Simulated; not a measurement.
Results of a calculation; reference values are marked as such.
Spin polarisation of the 6p2 shell in At3+. Start: [Hg] 6p(up 1, down 1); electrons of 6p are moved from spin down to spin up, other shells keep equal spins. Code: a radial shooting solver on a logarithmic mesh with Libxc functionals. Model: scalar-relativistic Kohn-Sham, PBE, spin-polarised, spherical densities, finite nucleus; Fermi nuclear charge, rms radius of each element as measured or else 0.836 A^(1/3) + 0.57 fm. Estimate the energy gained and the exchange splitting at a moment of 2 Bohr magnetons.

Answer. At moment 2 the spin-polarisation energy is -0.901 eV and the 6p exchange splitting 1.800 eV, that is 0.900 eV per Bohr magneton; E = -I m^2/4 would give I = 0.901 eV.

Two timed runs behind this took 0.39 s of wall time each, on one thread (processor not recorded).
